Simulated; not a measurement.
Reactions of `C[Se]BCl`.

Isolated molecules relaxed with PBE0-D4/def2-TZVP; ΔE leaves out vibrations. CCSD(T)/CBS is the MP2 limit (def2-TZVPP, def2-QZVPP) plus CCSD(T) − MP2 in def2-TZVPP, frozen cores. This one scheme is used for every species. Elements past krypton have def2 core potentials. For Se, Sn, Zr outer-core shells are correlated without core-valence functions, which leaves a few kJ/mol of doubt a bond. Scalar relativity is left out up to krypton. One conformer a species, not always the lowest.

| reaction | CCSD(T)/CBS(def2) (eV) |
| --- | --- |
| `C[Se]BCl` + `NC[SiH2]S` → `C[Se][SiH2]S` + `NCBCl` | -0.04 |
| `C[Se]BCl` + `FC(F)F` → `C[Se]C(F)(F)F` + `BCl` | 1.43 |
| `C[Se]BCl` + `O[Si](F)(Cl)O[SiH3]` → `C[Se]BF` + `O[Si](Cl)(Cl)O[SiH3]` | 0.12 |
| `C[Se]BCl` + H–F → `C[Se]BF` + HCl | ? |
| `C[Se]BCl` + H₂ → `ClB[SeH]` + CH₄ | -0.70 |
| `C[Se]BCl` + `[AlH2][SiH2]Cl` → `[AlH2][BH]Cl` + `C[Se][SiH2]Cl` | 0.46 |
| `C[Se]BCl` + `[CH3][SnH3]` → `ClB[CH2][SnH3]` + `C[SeH]` | 0.50 |
| `C[Se]BCl` + `[OH][Zr]([OH])([OH])[SH]` → `C[Se][Zr]([OH])([OH])[OH]` + `SBCl` | ? |
| `C[Se]BCl` + `F[SiH]1[CH2][AlH]1` → `[CH3][Al]1[CH2][SiH]1F` + `ClB[SeH]` | -0.51 |
| `C[Se]BCl` + `SCO[SiH2]S` → `SCOBCl` + `C[Se][SiH2]S` | ? |

Q: Fill in the missing values. (Estimate.)

A: the program gave: `C[Se]BCl` + H–F → `C[Se]BF` + HCl: -0.38 eV; `C[Se]BCl` + `[OH][Zr]([OH])([OH])[SH]` → `C[Se][Zr]([OH])([OH])[OH]` + `SBCl`: 0.00 eV; `C[Se]BCl` + `SCO[SiH2]S` → `SCOBCl` + `C[Se][SiH2]S`: -0.28 eV.

Largest T1 diagnostic: 0.017, for `[OH][Zr]([OH])([OH])[SH]`.

Wall-clock times of runs on species here (2 to 12 atoms): PBE0-D4/def2-TZVPP single point (28 runs), 0.05 to 7 s each on 2 to 4 threads, plus one NVIDIA H100 GPU for 3 of the runs; PBE0-D4/def2-TZVP vibrational analysis (20 runs), 0.15 s to 3.1 min each on 2 to 4 threads, plus one NVIDIA H100 GPU for one of the runs. They ran on various AMD EPYC and Arm Neoverse processors (where recorded). Some hosts and some GPUs were shared with other jobs. The program was a development build.
